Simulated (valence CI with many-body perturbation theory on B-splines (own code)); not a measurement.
No XXXII: E2, M1 decay

Level of theory: relativistic CI+MBPT: three valence electrons over a frozen Dirac-Fock core [Xe] 4f14, a basis of 7 s, 7 p, 8 d, 6 f, 4 g, 1 h functions for each j, with the one-electron correlation potential Σ1 (screened to all orders), the two-electron term Σ2, the three-electron term Σ3, Breit, model QED; selected single and double excitations, second order for the rest, scaled by the run's own slope (own B-spline code, finite nucleus).

No measured spectrum was set against this ion. As an estimate, large intervals hold to a few tenths of a per cent, small ones and those within an open d or f shell to about a per cent. The list stops below the first excitations out of the core.

Lines 1 to 50 of 53 in falling wavelength, among levels below 844900 cm⁻¹, chosen from the decays that carry over 1 % of a level's rate. Wavelengths and rates use the calculated energies. Electric multipoles are in the length gauge, E1 and E2 with the static RPA response of the core. S is in atomic units (e²a₀⁴ for E2 and M2, e²a₀⁶ for E3), for M1 in squared Bohr magnetons. Weak lines are less certain than strong ones. Lines between different terms over intervals too small for the method are left out, as are lines whose strength nearly cancels. The highest levels of a list are the least certain.

Levels are named by their leading jj configuration (3d3/2^4 stands for four electrons in 3d with j = 3/2), which in mixed levels can hold well under half, so a name can repeat and another be missing. Letters in brackets count levels of one name in rising energy.

```csv
λ vac (Å),Upper,Lower,Type,A (s⁻¹),S (a.u.)
4268,(5d3/2^2 5d5/2) J=7/2,(5d3/2^2 5d5/2) J=5/2 [a],M1,1.47e+02,3.39e+00
4188,(5d3/2^2 5d5/2) J=9/2,(5d3/2^2 5d5/2) J=5/2 [a],E2,1.09e-04,1.25e-03
1984,(5d3/2^2 5d5/2) J=5/2 [b],(5d3/2^2 5d5/2) J=7/2,M1,1.33e+02,2.31e-01
1616,(5d3/2^2 5d5/2) J=5/2 [b],(5d3/2^2 5d5/2) J=3/2,M1,5.78e+02,5.43e-01
1354,(5d3/2^2 5d5/2) J=5/2 [b],(5d3/2^2 5d5/2) J=5/2 [a],M1,1.98e+02,1.09e-01
801.9,(5d5/2^3) J=3/2,(5d3/2 5d5/2^2) J=3/2 [b],M1,5.23e+03,4.00e-01
799.4,(5d3/2 5d5/2^2) J=3/2 [a],(5d3/2^2 5d5/2) J=5/2 [b],M1,4.31e+03,3.26e-01
750.6,(5d3/2 5d5/2^2) J=5/2 [a],(5d3/2^2 5d5/2) J=5/2 [b],M1,2.26e+04,2.13e+00
678.6,(5d5/2^3) J=5/2,(5d3/2 5d5/2^2) J=3/2 [b],M1,1.29e+04,8.95e-01
649.9,(5d3/2 5d5/2^2) J=5/2 [b],(5d3/2^2 5d5/2) J=5/2 [b],M1,2.72e+04,1.66e+00
645.5,(5d3/2 5d5/2^2) J=7/2 [b],(5d3/2^2 5d5/2) J=5/2 [b],M1,7.56e+03,6.03e-01
642.7,(5d3/2 5d5/2^2) J=7/2 [a],(5d3/2^2 5d5/2) J=7/2,M1,3.10e+04,2.44e+00
634.9,(5d5/2^3) J=9/2,(5d3/2 5d5/2^2) J=11/2,M1,6.85e+03,6.50e-01
628.7,(5d3/2^2 5d5/2) J=5/2 [a],(5d3/2^3) J=3/2,M1,9.28e+04,5.13e+00
600.3,(5d3/2 5d5/2^2) J=9/2,(5d3/2^2 5d5/2) J=9/2,M1,6.12e+04,4.91e+00
598.7,(5d3/2 5d5/2^2) J=9/2,(5d3/2^2 5d5/2) J=7/2,M1,3.57e+04,2.84e+00
593.9,(5d5/2^3) J=3/2,(5d3/2 5d5/2^2) J=5/2 [b],M1,7.51e+03,2.33e-01
584.8,(5d3/2^2 5d5/2) J=3/2,(5d3/2^3) J=3/2,M1,7.27e+04,2.15e+00
571.4,(5d3/2 5d5/2^2) J=3/2 [a],(5d3/2^2 5d5/2) J=1/2,M1,1.99e+04,5.52e-01
560.1,(5d5/2^3) J=9/2,(5d3/2 5d5/2^2) J=9/2,M1,7.66e+04,4.99e+00
558.6,(5d3/2 5d5/2^2) J=7/2 [a],(5d3/2^2 5d5/2) J=5/2 [a],M1,1.35e+05,6.97e+00
551.3,(5d3/2 5d5/2^2) J=1/2,(5d3/2^2 5d5/2) J=1/2,M1,1.18e+05,1.46e+00
548.0,(5d3/2^2 5d5/2) J=7/2,(5d3/2^3) J=3/2,E2,1.71e+02,6.03e-02
546.5,(5d3/2^2 5d5/2) J=1/2,(5d3/2^3) J=3/2,M1,2.72e+04,3.29e-01
546.5,(5d3/2^2 5d5/2) J=1/2,(5d3/2^3) J=3/2,E2,5.19e+02,4.52e-02
544.6,(5d3/2 5d5/2^2) J=5/2 [a],(5d3/2^2 5d5/2) J=7/2,M1,3.57e+03,1.28e-01
534.8,(5d3/2 5d5/2^2) J=3/2 [a],(5d3/2^2 5d5/2) J=3/2,M1,1.15e+05,2.61e+00
533.0,(5d3/2 5d5/2^2) J=11/2,(5d3/2^2 5d5/2) J=9/2,M1,3.85e+04,2.60e+00
529.1,(5d5/2^3) J=3/2,(5d3/2 5d5/2^2) J=5/2 [a],M1,6.42e+04,1.41e+00
526.4,(5d5/2^3) J=5/2,(5d3/2 5d5/2^2) J=7/2 [b],M1,2.25e+04,7.29e-01
526.4,(5d5/2^3) J=9/2,(5d3/2 5d5/2^2) J=7/2 [a],M1,1.09e+05,5.88e+00
524.3,(5d5/2^3) J=3/2,(5d3/2 5d5/2^2) J=1/2,M1,4.92e+04,1.05e+00
523.5,(5d5/2^3) J=5/2,(5d3/2 5d5/2^2) J=5/2 [b],M1,3.42e+04,1.09e+00
517.2,(5d3/2 5d5/2^2) J=1/2,(5d3/2^2 5d5/2) J=3/2,M1,7.42e+03,7.61e-02
512.6,(5d3/2 5d5/2^2) J=5/2 [a],(5d3/2^2 5d5/2) J=3/2,M1,6.68e+04,2.00e+00
507.3,(5d5/2^3) J=3/2,(5d3/2 5d5/2^2) J=3/2 [a],M1,7.58e+04,1.47e+00
506.2,(5d3/2 5d5/2^2) J=3/2 [b],(5d3/2^2 5d5/2) J=5/2 [b],M1,6.13e+04,1.18e+00
502.7,(5d3/2 5d5/2^2) J=3/2 [a],(5d3/2^2 5d5/2) J=5/2 [a],M1,4.99e+04,9.40e-01
489.5,(5d3/2 5d5/2^2) J=5/2 [b],(5d3/2^2 5d5/2) J=7/2,M1,3.03e+04,7.90e-01
488.1,(5d3/2 5d5/2^2) J=7/2 [b],(5d3/2^2 5d5/2) J=9/2,M1,1.67e+04,5.77e-01
487.0,(5d3/2 5d5/2^2) J=7/2 [b],(5d3/2^2 5d5/2) J=7/2,M1,2.10e+04,7.21e-01
483.0,(5d3/2 5d5/2^2) J=5/2 [a],(5d3/2^2 5d5/2) J=5/2 [a],M1,1.04e+04,2.60e-01
472.4,(5d5/2^3) J=5/2,(5d3/2 5d5/2^2) J=5/2 [a],M1,6.41e+04,1.50e+00
454.9,(5d5/2^3) J=5/2,(5d3/2 5d5/2^2) J=3/2 [a],M1,6.88e+04,1.44e+00
439.2,(5d3/2 5d5/2^2) J=5/2 [b],(5d3/2^2 5d5/2) J=5/2 [a],M1,3.11e+03,5.87e-02
437.1,(5d3/2 5d5/2^2) J=7/2 [b],(5d3/2^2 5d5/2) J=5/2 [a],M1,3.03e+03,7.50e-02
429.4,(5d3/2^2 5d5/2) J=5/2 [b],(5d3/2^3) J=3/2,M1,7.80e+03,1.37e-01
429.4,(5d3/2^2 5d5/2) J=5/2 [b],(5d3/2^3) J=3/2,E2,3.07e+02,2.40e-02
417.2,(5d5/2^3) J=5/2,(5d3/2 5d5/2^2) J=7/2 [a],M1,3.69e+04,5.96e-01
404.2,(5d3/2 5d5/2^2) J=3/2 [b],(5d3/2^2 5d5/2) J=1/2,M1,1.54e+03,1.50e-02
```

Time and hardware: the run behind this took 54 s (wall time) on one thread of Intel Xeon at 2.3 GHz. The host was shared with other jobs.
